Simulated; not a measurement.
A nudged elastic band was laid between two geometries of CH₅BOSi (9 atoms, charge 0, multiplicity 1).

Theory: RKS PBE-D4/6-31G.

```
movable images  : 7
climbing image  : yes
spring          : 5.0 eV/Å²
optimiser       : quadratic models (default)
start path      : IDPP
force threshold : 0.05 eV/Å
iteration limit : 60
end points      : relaxed
```

Initial state:

```xyz
9
Properties=species:S:1:pos:R:3
B -0.164 1.175 -0.932
C 0.458 -0.200 -0.903
Si 0.289 -1.139 0.584
O -0.547 -0.544 1.967
H -0.098 1.886 -1.904
H -0.759 1.614 0.038
H 1.002 -0.644 -1.745
H 0.758 -2.507 0.989
H -0.940 0.359 1.907
```

Final state:

```xyz
9
Properties=species:S:1:pos:R:3
B -0.165 1.174 -0.933
C 0.457 -0.201 -0.904
Si 0.290 -1.138 0.585
O -0.546 -0.543 1.968
H -0.759 1.614 0.037
H -0.100 1.884 -1.906
H 1.002 -0.645 -1.745
H 0.759 -2.507 0.989
H -0.938 0.361 1.908
```

Task: What changes between the two ends?

Result: No bond is made or broken. The dihedral H6–B1–C2–Si3 goes from 0 to 180°. The two ends are copies of one structure, up to a mirror image or an exchange of like atoms.

Task: What energy profile does the band end with?

Result: It converged. The highest image is number 4 of 0 to 8, 19.2 kcal/mol above the ends, which have the same energy within 2 meV. A vibrational analysis at the climbing image gives one clearly imaginary mode, 689i cm⁻¹: a first-order saddle point. Limits of this set-up: no polarisation functions.

```csv
image,path coordinate (Å),energy (kcal/mol),dihedral H6–B1–C2–Si3 (°)
0,0.00,0.0,0
1,0.62,1.6,-16
2,1.24,5.8,-37
3,1.87,12.9,-63
4,2.49,19.2,-92
5,3.11,12.9,-119
6,3.73,5.9,-143
7,4.35,1.6,-164
8,4.97,0.0,180
```

Task: What is the geometry of the highest image?

Result: 
```xyz
9
Properties=species:S:1:pos:R:3
B -0.839 0.962 -1.118
C -0.171 -0.373 -0.754
Si 0.655 -0.937 0.672
O 0.899 -0.088 2.165
H -0.220 1.860 -1.648
H -2.018 1.162 -0.917
H -0.180 -1.143 -1.548
H 1.264 -2.286 0.871
H 0.610 0.843 2.278
```

Task: What are the harmonic wavenumbers there?

Result: 689i, 137, 155, 189, 346, 396, 507, 653, 725, 813, 849, 889, 969, 1063, 1183, 1256, 2227, 2492, 2558, 3049, 3648 cm⁻¹.

Time of the run: 110 s on 1 thread of Arm Neoverse V1, with other jobs on the host, peak memory 0.1 GiB.
